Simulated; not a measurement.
System: C4H5, net charge 0, doublet state. It need not be the lowest isomer of its formula. 
Structure (B3LYP-D3(BJ)/def2-TZVP minimum search):
```xyz
9

C      1.5995     0.1515    -0.1537
C      0.2550     0.0828     0.0121
C     -0.9022     0.5682     0.4947
C     -0.9983    -0.6972    -0.2803
H      2.1338    -0.6062    -0.7095
H      2.1689     0.9695     0.2686
H     -1.4378     1.3190     1.0464
H     -1.1757    -1.6355     0.2450
H     -1.4136    -0.6788    -1.2877
```
Charge 0, spin multiplicity 2.

Parts of the frozen-core correlation energy in cc-pVTZ (hartree). Frozen orbitals: 4; correlated occupied orbitals by spin: 11 and 10; virtual: 175 and 176. Open shells are spin-unrestricted. Spin-orbit coupling is left out. Non-relativistic.

```json
[
 {"term": "reference (HF)", "value": "-154.31711"},
 {"term": "MP2 opposite-spin", "value": "-0.46250"},
 {"term": "MP2 same-spin", "value": "-0.14489"},
 {"term": "CCSD correlation", "value": "-0.64942"},
 {"term": "(T)", "value": "-0.03024"},
 {"term": "T1 diagnostic", "value": "0.026"},
 {"term": "largest doubles amplitude", "value": "0.060"},
 {"term": "<S^2> of the reference", "value": "0.943"}
]
```
